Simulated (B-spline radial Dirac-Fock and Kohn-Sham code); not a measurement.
In the model described below, an L3 (2p3/2) vacancy in thorium as Th²⁺ in the configuration 1s2 2s2 2p6 3s2 3p6 3d10 4s2 4p6 4d10 4f14 5s2 5p6 5d10 5f1 6s2 6p6 6d1, inside a Watson sphere of charge -2 and radius 3 Å (a model of the Madelung potential; inside it an electron's potential energy is raised by 9.6 eV), lives for 0.085 fs, which corresponds to a natural width of 7.70 eV. Out of 1000 such holes, about 419 decay by emitting a photon and the rest by ordinary Auger emission. The strongest X-ray line is Lα1 (L3-M5) at 12966.1 eV, with 68 % of the radiative rate. The strongest electron group is L3-M4M5 near 9367 eV, with 18 % of the non-radiative rate.

These are calculated numbers from a B-spline atomic structure program; the model is independent-particle rates on relativistic LDA orbitals of the hole state (multipoles up to L = 3, Coulomb Auger matrix elements, transition energies from Dirac-Fock).
